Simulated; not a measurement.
Isolated molecules relaxed with PBE0-D4/def2-TZVP; ΔE leaves out vibrations. CCSD(T)/CBS adds triple-zeta CCSD(T) − MP2 to the extrapolated MP2 energy (def2 sets, frozen cores). This one scheme is used for every species. Functionals use def2-TZVPP. HSE06 is defined as in plane-wave codes. For Ga outer-core shells are correlated without core-valence functions, which leaves a few kJ/mol of doubt a bond. Scalar relativity is left out up to krypton. One conformer a species, not always the lowest.

Reaction (ligand exchange at a Ga–C bond): `C=[C](C)[GaH][OH]` + H–F → `[OH][GaH][F]` + `C=CC`

Question: Is it downhill or uphill in electronic energy at CCSD(T)/CBS, and by how much? (An estimate is asked.)

Answer: the program gave: Downhill: ΔE = -20.2 kcal/mol.

Question: What do these levels give: PBE-D4, r2SCAN0-D4, HSE06-D4, B2PLYP, revPBE, HF/CBS(def2)? (Estimate.)

Answer: The calculation gave: PBE-D4 -21.1, r2SCAN0-D4 -23.2, HSE06-D4 -21.2, B2PLYP -24.5, revPBE -23.8, HF/CBS(def2) -29.7 kcal/mol.

Largest T1 diagnostic among the species: 0.015.

In def2-TZVPP, CCSD(T) changes the Hartree–Fock value by +7.2 kcal/mol (the triples alone add +0.9 kcal/mol) and MP2 changes it by +8.0 kcal/mol. The D4 term adds +2.9 kcal/mol with B3LYP and +1.6 kcal/mol with PBE0; it sums over pairs of atoms, weighted by their polarisabilities, and B3LYP, whose exchange is more repulsive, gets the larger term. Leaving LDA and LC-ωPBE aside and taking each functional with its dispersion term where it has one, the values, not all of them listed here, spread over 4.8 kcal/mol, from B97M-V to revPBE-D4. LDA lies +2.7 kcal/mol from PBE without D4.

B3LYP here is the variant with VWN-RPA as its local correlation; programs differ in this.

Wall times of runs on species here (2 to 12 atoms): revPBE-D4/def2-TZVPP single point (4 runs), 0.15 to 1.5 s each on 2 to 4 threads; HSE06-D4/def2-TZVPP single point, 2.2 s on 2 threads; B97M-V/def2-TZVPP single point (4 runs), 0.45 to 5.5 s each on 2 to 4 threads; PBE0-D4/def2-TZVP vibrational analysis (4 runs), 1.2 s to 2.5 min each on 2 to 4 threads. The processor was Intel Xeon Platinum 8488C (where recorded). Some hosts were shared with other jobs. The program was a development build.
